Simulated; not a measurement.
# Energy profile

The step: C₂H₈BN ([BH2][N]([CH3])[CH3]) + H₂ → C₂H₇N (CNC) + BH₃ (still joined by a long B–N bond); bonds formed: B1–H8, N2–H7; bonds broken: H7–H8; bonds weakened to dative contacts: B1–N2 (atoms numbered as in the saddle structure below).

B1  (0.099, -0.220, 1.403)
N2  (0.154, -0.032, -0.144)
C3  (-0.603, -0.963, -0.943)
C4  (0.149, 1.322, -0.638)
H5  (0.085, 0.794, 2.041)
H6  (-0.547, -1.155, 1.782)
H7  (1.231, -0.493, 0.678)
H8  (1.392, -0.667, 1.612)
H9  (-0.440, -1.982, -0.589)
H10  (-1.684, -0.762, -0.896)
H11  (-0.293, -0.912, -1.992)
H12  (0.451, 1.350, -1.690)
H13  (0.848, 1.933, -0.066)
H14  (-0.846, 1.786, -0.556)
(Å)

Electronic energies by CCSD(T) at an estimated basis limit (MP2 extrapolated from triple and quadruple zeta, plus CCSD(T) − MP2 in triple zeta), on PBE0-D4/def2-TZVP structures; C2H10BN, closed shell; no counterpoise correction. Program: an electronic-structure code. Basis: def2-TZVPP and def2-QZVPP. Cores are frozen in the correlated methods. Extrapolation: Hartree–Fock as exp(−7.88 √X), correlation as X^−2.97.

(1) Give the profile in eV, counted from the separated reactants. (Judge from chemistry; the value comes from the calculation.)

The T1 diagnostic stays at or below 0.013.

Answers

(1) The calculation gives:
```json
{"point": "separated: C2H8BN (linked as [BH2][N]([CH3])[CH3]; B1, N2, C3, C4, H5, H6, H9, H10, H11, H12, H13, H14; singlet) + H2 (H7, H8; singlet)", "eV": "0.000"}
{"point": "start structure", "eV": "-0.040"}
{"point": "saddle", "eV": "1.749"}
{"point": "end structure", "eV": "-0.180"}
{"point": "separated: BH3 (B1, H5, H6, H8; singlet) + C2H7N (linked as [CH3][NH][CH3]; N2, C3, C4, H7, H9, H10, H11, H12, H13, H14; singlet)", "eV": "1.558"}
```

For scale, one of the runs: CCSD(T)/def2-TZVPP, 264 basis functions, launched by `dft run in.yaml --threads 4 --pin off --events-out ev --progress --plain --max-ram 9574MiB`. Time: 2.4 min of wall clock on 4 CPU threads of an Arm Neoverse V1; the host was shared. Peak host memory: 6.8 GiB.
